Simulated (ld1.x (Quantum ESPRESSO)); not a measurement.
## PBE PAW dataset for krypton, scalar-relativistic all-electron reference.

* Element: krypton (Kr)
* Generator: ld1.x (Quantum ESPRESSO) 7.5
* Type: PAW
* Functional: PBE
* Relativity: scalar-relativistic
* Frozen core: [Ne]
* Valence charge: 26
* Reference configuration: 3s2 3p6 3d10 4s2 4p6
* Partial waves: 3s (bound): rcut 0.30, rcutus 0.35 bohr; 4s (bound): rcut 0.30, rcutus 0.35 bohr; 3p (bound): rcut 0.75, rcutus 0.85 bohr; 4p (bound): rcut 0.75, rcutus 0.85 bohr; 3d (bound): rcut 0.55, rcutus 0.75 bohr; 3d channel at -5.55 Ry: rcut 0.55, rcutus 0.75 bohr
* Local potential: all-electron potential smoothed inside 0.75 bohr (lloc = -2)
* Core correction: Bessel-smoothed model core, default radius (core density twice the valence density)
* Augmentation charge: PSQ, inside the norm-conserving radii

All-electron outer shells of the reference configuration (PBE, scalar-relativistic, ld1.x):

| shell | level (eV) | outermost node (bohr) | outermost maximum (bohr) |
| --- | --- | --- | --- |
| 2s | -1864.47 | 0.06 | 0.15 |
| 2p | -1648.47 | – | 0.12 |
| 3s | -263.97 | 0.22 | 0.47 |
| 3p | -195.19 | 0.20 | 0.46 |
| 3d | -81.40 | – | 0.41 |
| 4s | -23.05 | 0.64 | 1.34 |
| 4p | -9.25 | 0.67 | 1.55 |

(1) Does this generation succeed?

Answers

(1) No. ld1.x (Quantum ESPRESSO) 7.5 stopped with "compute_chi: chi too large beyond r_c": the function χ = (ε − T − V_loc)φ does not vanish beyond the cutoff radius.

The run behind this lasted 0.12 s of wall time on one thread (processor not recorded).
